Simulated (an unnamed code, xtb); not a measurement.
One start, two levels: In(Me)3 (intended: SMILES [CH3][In]([CH3])[CH3]), torsions set: C2-In1-C6-H7 = -60 deg, C2-In1-C10-H11 = 0 deg.

```xyz
13

In    -0.0007    -0.0006     0.0135
C      1.5433    -1.5706     0.4557
H      1.9572    -1.9688    -0.4704
H      1.0880    -2.3892     1.0124
H      2.3555    -1.1474     1.0454
C     -2.1548    -0.5772    -0.2328
H     -2.2705    -1.2801    -1.0576
H     -2.7485     0.3105    -0.4478
H     -2.5255    -1.0416     0.6805
C      0.6122     2.1458    -0.2202
H      1.6889     2.2428    -0.0879
H      0.1133     2.7689     0.5218
H      0.3417     2.5077    -1.2124
```
Charge 0, spin multiplicity 1.

With GFN2-xTB (xtb) the first stationary point (very flat minimum (lowest mode 19 cm⁻¹; its symmetry is not resolved)) lies 0.05 kcal/mol below the start; the intended bonds are there; point group C3h.

Question: What does PBE0/def2-TZVP with def2 ECPs, restricted (unnamed code) give from the same start?

Answer: The same connectivity: the first stationary point (very flat minimum (lowest mode 13 cm⁻¹; its symmetry is not resolved)) lies 2.42 kcal/mol below the start; the intended bonds are there; point group C1.
Bond lengths (Å): In1–C2 2.166, In1–C6 2.166, In1–C10 2.165, C2–H3 1.094, C2–H4 1.091, C2–H5 1.092, C6–H7 1.093, C6–H8 1.090, C6–H9 1.093, C10–H11 1.090, C10–H12 1.093, C10–H13 1.092; angles (°): C2–In1–C6 119.7, C2–In1–C10 120.3, C6–In1–C10 120.0, In1–C2–H3 109.4, In1–C2–H4 111.7, In1–C2–H5 110.9, H3–C2–H4 108.1, H3–C2–H5 107.6, H4–C2–H5 109.1, In1–C6–H7 110.2, In1–C6–H8 111.9, In1–C6–H9 109.8, H7–C6–H8 108.8, H7–C6–H9 107.4 (the first ones only).  Bonds are judged by distance (1.2 times the sum of covalent radii, 1.32 for bridging hydrogen, 1.5 where pieces are held stiffly; atoms across a flat four-ring of two O, N, S or halogen bridges, and doubly bridged s-block atoms, are not joined).
